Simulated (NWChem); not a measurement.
|  | SMILES | formula | geometry optimised at |
|---|---|---|---|
| A | C[SiH2]I | CH5ISi | PBE-D3(BJ)/def2-SVP |
| B | [SiH3][Te][SiH3] | Si2H6Te | PBE0/def2-SVP |
| C | [Cl][Sb]([Cl])[TeH] | SbHTeCl2 | PBE0/def2-SVP |
| D | [CH3][InH][OH] | CH5InO | PBE0/def2-SVP |

Q: Rank by dipole moment, lowest first, as NWChem gives it at B3LYP/STO-3G, non-relativistic. Flexible species stand in one conformer each, which need not be the lowest.

A: D (1.12 D), B (2.34 D), A (2.67 D), C (3.37 D)
